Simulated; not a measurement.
Polarisabilities and homonuclear dispersion coefficients (atomic units). Code: a radial shooting solver on a logarithmic mesh with Libxc functionals. Model: scalar-relativistic Kohn-Sham, LB94 model potential, spin-unpolarised, spherical densities, finite nucleus; Fermi nuclear charge, rms radius of each element as measured or else 0.836 A^(1/3) + 0.57 fm. Response by self-consistent Sternheimer equations with the Hartree and adiabatic LDA kernel, the relativistic mass of each level held fixed and spin-orbit coupling left out. For heavy and open-shell atoms this level of theory can miss by tens of per cent. "Uncoupled" leaves out the induced potential. Quadrupole and octupole values are given only where no p, d or f shell is open.

| species | configuration | alpha1 (bohr^3) | alpha1, uncoupled | C6 | recommended alpha1 |
|---|---|---|---|---|---|
| Ne2+ | [He] 2s2 2p4 | 0.8441 | 1.068 | 1.069 | - |
| Md+ | [Rn] 5f13 7s1 | 31.73 | 54.52 | 253.3 | - |
| Ti | [Ar] 3d2 4s2 | 78.88 | 145.7 | 807.5 | 87 +/- 10 |
| Tc+ | [Kr] 4d5 5s1 | 28.60 | 47.83 | 201.5 | - |
| Mn+ | [Ar] 3d5 4s1 | 22.20 | 32.63 | 105.6 | - |
| Ir | [Xe] 4f14 5d7 6s2 | 37.41 | 76.89 | 384.1 | 54 +/- 7 |

Recommended values: Schwerdtfeger and Nagle, table of static dipole polarisabilities (2023 update), measured or computed.

Beside tabulated values, note that spin-unpolarised runs miss the spin-polarisation part of the exchange energy of open shells.

Cost: 6 timed runs behind this took 0.29 to 2.2 s of wall time each (median 0.95 s), on one thread (processor not recorded).
